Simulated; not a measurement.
Nd I, 60 electrons, occupied as [Xe] 4f4 6s2 (the NIST ground configuration).

Method: Dirac Kohn-Sham, BLYP, spin-unpolarised, spherical densities, finite nucleus; open shells are shared between the two j in proportion to 2j + 1; Fermi nuclear charge, rms radius 4.9123 fm; computed with a radial shooting solver on a logarithmic mesh with Libxc functionals.

Energy parts (eV):
| part | energy |
|---|---|
| total | -262048.99 |
| kinetic | 282583.76 |
| electron-nucleus | -640233.45 |
| Hartree | 101692.52 |
| exchange-correlation | -6091.82 |

Orbitals (lengths in bohr, moments of r in powers of bohr; <r^-3> diverges for s and p1/2; r(max) is where P^2 peaks):
orbital     occ.  eigenvalue (eV)   <1/r>  <r^-3>   r(max)      <r^4>  small-component weight
1s1/2          2        -43362.72   66.05       -  0.01509  1.526e-06                4.95e-02
2s1/2          2        -7010.547   15.63       -  0.08565  0.0002479                1.08e-02
2p1/2          2        -6633.205   15.62       -  0.06507  0.0001551                1.09e-02
2p3/2          4        -6112.937   14.03    7953  0.07052  0.0001966                1.02e-02
3s1/2          2        -1520.556   5.663       -   0.2440   0.009933                3.35e-03
3p1/2          2        -1359.290   5.578       -   0.2308   0.009166                3.30e-03
3p3/2          4        -1255.453   5.181    1633   0.2425    0.01096                3.10e-03
3d3/2          4        -974.3329   5.052   270.3   0.1941   0.008219                2.98e-03
3d5/2          6        -951.8834   4.952   244.0   0.1974   0.008688                2.93e-03
4s1/2          2        -302.0416   2.353       -   0.5654     0.2526                1.04e-03
4p1/2          2        -241.1842   2.248       -   0.5728     0.2938                9.75e-04
4p3/2          4        -218.6329   2.116   355.5   0.5979     0.3506                9.09e-04
4d3/2          4        -118.5904   1.895   49.03   0.6138     0.5338                7.56e-04
4d5/2          6        -114.6073   1.862   43.76   0.6221     0.5655                7.38e-04
5s1/2          2         -40.1618  0.9028       -    1.319      8.897                2.21e-04
5p1/2          2         -23.9477  0.7896       -    1.447      15.72                1.73e-04
5p3/2          4         -20.9165  0.7415   47.10    1.521      19.76                1.55e-04
6s1/2          2          -3.3618  0.2851       -    3.730      788.8                2.41e-05
4f5/2    1.71429          -1.7543   1.249   4.950   0.6596      14.80                3.69e-04
4f7/2    2.28571          -1.3520   1.231   4.765   0.6649      18.34                3.61e-04

The highest occupied level is 4f7/2 at -1.352 eV. The density falls to 0.001 e/bohr^3 at r = 5.33 bohr. The electron density at the nucleus is 4.538e+05 e/bohr^3. For comparison, the ionisation energy in NIST's Atomic Spectra Database is 5.525 eV (measured). In exact Kohn-Sham theory the highest level is minus the ionisation energy, but local and semilocal functionals leave it too shallow, through self-interaction and a potential that decays too fast; potentials with the right tail come closer.

Beside tabulated values, note that spin-unpolarised runs miss the spin-polarisation part of the exchange energy of open shells.

Timing: the calculation behind this took 0.16 s on one thread (processor not recorded).
